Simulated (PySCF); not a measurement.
PySCF was given this input for protonated 1,3,5-triazine with its N–H bond (N4–H9) stretched to about 2.4 times its normal length:
```python
from pyscf import gto, scf, mcscf
import numpy

mol = gto.Mole()
mol.atom = '''
    C     1.341790   -0.001140    0.042767
    N     0.714809   -1.171235    0.020981
    C    -0.585571   -1.156548   -0.020445
    N    -1.278103    0.001086   -0.040737
    C    -0.583721    1.157542   -0.016824
    N     0.716681    1.170019    0.024644
    H     2.425614   -0.002060    0.077311
    H    -1.119437   -2.100872   -0.038915
    H    -3.727763    0.003167   -0.118814
    H    -1.116076    2.102771   -0.032337
'''
mol.basis = 'sto-3g'
mol.charge = 1
mol.spin = 0
mol.verbose = 4
mol.build()

mf = scf.RHF(mol)
mf.kernel()
mc = mcscf.CASSCF(mf, 5, 6)
mc.fix_spin_(ss=0.0)
mc.kernel()
occ = numpy.linalg.eigvalsh(mc.fcisolver.make_rdm1(mc.ci, mc.ncas, mc.nelecas))[::-1]
ss = mc.fcisolver.spin_square(mc.ci, mc.ncas, mc.nelecas)[0]
print('natural occupations', occ.round(4), ' <S^2>', round(ss, 4))
```

### Question
What SCF-reference Mulliken (on the basis functions themselves) charges in atom order does CASSCF(6,5)/STO-3G in PySCF give?

### Answer
C1 0.21, N2 -0.21, C3 0.20, N4 -0.22, C5 0.20, N6 -0.21, H7 0.16, H8 0.15, H9 0.57, H10 0.15

### Question
What SCF-reference HOMO energy does CASSCF(6,5)/STO-3G give?

### Answer
-14.65 eV

### Question
Give the natural occupations of the active orbitals at the level CASSCF(6,5)/STO-3G.

### Answer
1.99, 1.95, 1.42, 0.59, 0.06

### Question
Give the number of basis functions at the level CASSCF(6,5)/STO-3G.

### Answer
34

### Question
What total energy does CASSCF(6,5)/STO-3G give?

### Answer
-275.350886 Ha

### Question
Predict the SCF-reference HOMO-LUMO gap from CASSCF(6,5)/STO-3G.

### Answer
6.82 eV
